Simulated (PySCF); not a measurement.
**How methods differ on the ionisation energy of Po⁺**

Po⁺ [Xe] 4f14 5d10 6s2 6p3 (4S) → Po²⁺ [Xe] 4f14 5d10 6s2 6p2 (3P), as a difference of total energies. Calculation: PySCF 2.14, in aug-cc-pVTZ-PP with one added diffuse shell each of d, f type with ECP60MDF (6s5p5d3f, 67 functions); a scalar-relativistic core potential. Correlated levels: valence: 5s2 5p6 5d10 frozen. The calculations carry no spin-orbit coupling.

```tsv
method	ionisation energy (eV)
UHF	17.474
MP2 (valence)	17.828
SCS-MP2 (valence)	17.718
CCSD (valence)	17.836
CCSD(T) (valence)	17.855
```

Task: How much does correlation contribute at CCSD(T) (valence)?

Result: 17.855 − (17.474) = 0.381 eV, measured against UHF.

Spin-orbit coupling is strong in these open shells (close to jj coupling). The scalar numbers leave it out and a first-order estimate fails, so it can dominate the gap to the real levels.

Errors of the correlated levels include the incompleteness of this basis and the frozen core.

For comparison: 19.3 ± 1.7 eV (semi-empirical (NIST evaluation); NIST Atomic Spectra Database, ionization energies).
